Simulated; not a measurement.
A set of 12 reactions (bond dissociation), with CCSD(T)/CBS values in kJ/mol:

```json
{"reaction": "`[CH3][GeH2][CH2]O` → `[CH2]O`• + `[CH3][GeH2]`•", "ΔE": "313.0"}
{"reaction": "`C[NH][Ga]([F])[Cl]` → `[F][Ga][Cl]`• + `C[NH]`•", "ΔE": "376.2"}
{"reaction": "`C[SiH](F)[InH2]` → `[InH2]`• + `C[SiH]F`•", "ΔE": "279.5"}
{"reaction": "`CCB(C)S` → `[CH2]B(C)S`• + `[CH3]`•", "ΔE": "369.4"}
{"reaction": "`ClB(Cl)[Si](Cl)(Cl)Cl` → `Cl[B]Cl`• + `Cl[Si](Cl)Cl`•", "ΔE": "377.0"}
{"reaction": "`[AlH2][O][SiH2][SiH3]` → `[O][AlH2]`• + `[SiH2][SiH3]`•", "ΔE": "549.5"}
{"reaction": "`C[SiH](O)[SeH]` → `[SeH]`• + `C[SiH]O`•", "ΔE": "377.7"}
{"reaction": "`F[SiH](F)N[SiH2]Cl` → `[NH][SiH2]Cl`• + `F[SiH]F`•", "ΔE": "541.0"}
{"reaction": "`B[NH][GaH][O][SiH3]` → `[SiH3][O][GaH]`• + `B[NH]`•", "ΔE": "442.5"}
{"reaction": "`C[SiH](O)[SeH]` → `[OH]`• + `C[SiH][SeH]`•", "ΔE": "552.5"}
{"reaction": "`CC(F)(F)[SiH3]` → `C[C](F)F`• + `[SiH3]`•", "ΔE": "347.1"}
{"reaction": "`C[B](C)[GaH2]` → `C[B]C`• + `[GaH2]`•", "ΔE": "334.1"}
```

Gas-phase electronic energies from the program, PBE0-D4/def2-TZVP geometries. CCSD(T)/CBS adds triple-zeta CCSD(T) − MP2 to the extrapolated MP2 energy (def2 sets, frozen cores). This one scheme is used for every species. Functionals use def2-TZVPP. B3LYP here is the variant with VWN-RPA as its local correlation; programs differ in this. Open shells (•) are unrestricted, without spin–orbit coupling. Elements past krypton have def2 core potentials. For Ga, Ge, In, Se outer-core shells are correlated without core-valence functions, which leaves a few kJ/mol of doubt a bond. Scalar relativity is left out up to krypton. Each species was taken in one conformer, which may not be the lowest.

**Question.** Give the mean, mean absolute and largest difference (level minus CCSD(T)/CBS, kJ/mol) for: ωB97X-V, ωB97M-V, B2PLYP, PBE, r2SCAN, PBE0, B3LYP, CCSD/def2-TZVPP, CCSD(T)/def2-TZVPP, HF/def2-QZVPP, MP2/def2-QZVPP, SCS-MP2/def2-QZVPP, HF/CBS(def2), CCSD/CBS(def2). (Estimate.)

**Answer.** Computed: 
| level | mean | mean absolute | largest |
| --- | --- | --- | --- |
| ωB97X-V | -8.2 | 8.7 | -19.7 |
| ωB97M-V | -8.8 | 9.5 | -26.5 |
| B2PLYP | -26.0 | 26.0 | -34.6 |
| PBE | -37.6 | 37.6 | -65.8 |
| r2SCAN | -40.0 | 40.0 | -59.1 |
| PBE0 | -33.2 | 33.2 | -47.7 |
| B3LYP | -45.2 | 45.2 | -65.0 |
| CCSD/def2-TZVPP | -21.2 | 21.2 | -25.6 |
| CCSD(T)/def2-TZVPP | -12.8 | 12.8 | -16.8 |
| HF/def2-QZVPP | -125.0 | 125.0 | -144.9 |
| MP2/def2-QZVPP | 13.9 | 14.6 | 31.4 |
| SCS-MP2/def2-QZVPP | 8.0 | 9.3 | 22.5 |
| HF/CBS(def2) | -125.1 | 125.1 | -144.8 |
| CCSD/CBS(def2) | -8.4 | 8.4 | -11.9 |

The largest T1 diagnostic in the set is 0.030, for `B[NH]`• (customary mark 0.045).

CCSD(T)/CBS is a level of theory with its own doubt, and the functionals carry their triple-zeta basis error, so these figures describe this set and don't rank the functionals.

Wall times of runs on species here (2 to 14 atoms): PBE0-D4/def2-TZVPP single point (35 runs), 0.35 to 8 s each on 2 to 4 threads; B97M-V/def2-TZVPP single point (34 runs), 0.96 to 15 s each on 2 to 4 threads; wB97M-V/def2-TZVPP single point (35 runs), 1.1 to 24 s each on 2 to 4 threads; PBE0-D4/def2-TZVP relaxation (35 runs), 1.4 s to 2.5 min each on 2 to 4 threads; CCSD(T)/def2-QZVPP single point (11 runs), 2.7 to 53 s each on 2 threads, plus one NVIDIA H100 GPU for 3 of the runs; PBE0-D4/def2-TZVP vibrational analysis (33 runs), 2.7 s to 4.1 min each on 2 to 4 threads. They ran on various AMD EPYC, Arm Neoverse and Intel Xeon processors (where recorded). Some hosts and some GPUs were shared with other jobs. The program was a development build.
